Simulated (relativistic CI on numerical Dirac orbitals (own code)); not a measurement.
A reference radial Dirac CI calculation of Fr3+ gave the lowest total energy -24254.04907 Ha in 60 SCF steps, from this input:

```
atom Fr  Z=87  charge=3  electrons=84
nucleus A=223  rms_radius_fm=5.6951
hamiltonian dirac-coulomb  breit=on  qed=on  c_scale=1
orbitals kli  potential=per-configuration
slater_scale 1
correlation none
mixing on
grid step=0.0125 r_max=64.9
scf mixing=0.4 start=green max_iterations=150 tolerance=2e-08 node_fill=0.05
configurations
  [Xe] 4f14 5d10 6s2 6p4
  [Xe] 4f14 5d10 6s2 6p3 6d
  [Xe] 4f14 5d10 6s 6p5
  [Xe] 4f14 5d10 6s2 6p2 6d2
  [Xe] 4f14 5d10 6p6
end
```

One setting was then changed (and the iteration limit cut to 71), and the output read:

```
SCF 1: [Xe] 4f14 5d10 6s2 6p4
 iter      energy (Ha)   residual   last orbital (Ha)
      6p1/2 not found; potential halved back
error: SCF of 1s2 2s2 2p6 3s2 3p6 3d10 4s2 4p6 4d10 4f14 5s2 5p6 5d10 6s2 6p4 stopped: an orbital could not be found
end: not converged
```

Which setting was changed?
A. Breit term
B. end of the grid
C. QED terms
D. start potential

B. The end of the grid at 1.95 bohr. This setting is bad on purpose; its numbers may not be properties of the ion.
